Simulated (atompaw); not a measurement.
# neodymium PAW (atompaw): all-electron and pseudo phase curves

neodymium (Nd), PAW, made with atompaw 4.2.0.5 (PBE, scalar-relativistic). Core [Xe], reference 4f3 5d1 6s2 6p0. Waves: 6s (bound): rc 3.00 bohr; 6s channel at 1.05 Ry: rc 3.00 bohr; 6p (bound, empty): rc 3.00 bohr; 6p channel at 0.7 Ry: rc 3.00 bohr; 5d (bound): rc 3.00 bohr; 5d channel at 0.1 Ry: rc 3.00 bohr; 4f (bound): rc 1.35 bohr; 4f channel at 2.8 Ry: rc 1.35 bohr. Local part: bessel scheme, radius 2.85 bohr. Core correction: smooth core density matched at 1.95 bohr. Augmentation charge: besselshape compensation charge, radius 2.35 bohr; PAW radius 3.00 bohr; waves and projectors: custom rrkj gramschmidtortho.

The phase is arctan(r·u′/u) with u = r·R(r), unwrapped; energies in Ry, scanned from -3 to 5 Ry. A pole is an energy at which the radial function vanishes at the test radius. The pseudo phase is shifted by a multiple of π to meet the all-electron one at the reference energy, and phase errors are pseudo minus all-electron; the curves can meet again beyond the range given. Levels narrower than the energy grid can be missing from the lists of poles.

```
channel  radius (bohr)  reference energy (Ry)  poles, all-electron  poles, pseudo  unbroken range about the reference energy with phases within 0.05 rad  phase error 1 Ry above the reference energy (rad)
      s           3.01                  -0.28                 2.53    -1.02, 2.52                                                            -1.0 to 4.2                                             +0.000
      p           3.01                  -0.10          -1.64, 3.75    -2.75, 2.96                                                            -1.4 to 2.4                                             -0.002
      d           3.01                  -0.21                 0.53           0.53                                                              below 2.0                                             +0.001
      f           3.01                  -0.51          -0.47, 3.16    -0.47, 3.16                                                              below 1.2                                             +0.010
```

Note: ghost states, extra bound levels that the all-electron valence spectrum of the same l lacks: p at -45.6 eV, s at -13.9 eV. A true bound ghost makes a file unfit for plane-wave use.

Phases in the d channel:

| E (Ry) | all-electron | pseudo |
| --- | --- | --- |
| -3.00 | 1.367 | 1.369 |
| -2.52 | 1.345 | 1.347 |
| -2.04 | 1.313 | 1.314 |
| -1.56 | 1.260 | 1.261 |
| -1.08 | 1.152 | 1.153 |
| -0.60 | 0.768 | 0.768 |
| -0.12 | -1.008 | -1.008 |
| 0.36 | -1.509 | -1.509 |
| 0.84 | -1.654 | -1.653 |
| 1.32 | -1.754 | -1.748 |
| 1.80 | -1.874 | -1.852 |
| 2.28 | -2.114 | -2.016 |
| 2.76 | -2.912 | -2.380 |
| 3.24 | -4.063 | -3.276 |
| 3.72 | -4.412 | -4.038 |
| 4.20 | -4.543 | -4.324 |
| 4.68 | -4.614 | -4.453 |

Timing: the atompaw run behind this took 13 s of wall time on one thread (processor not recorded).
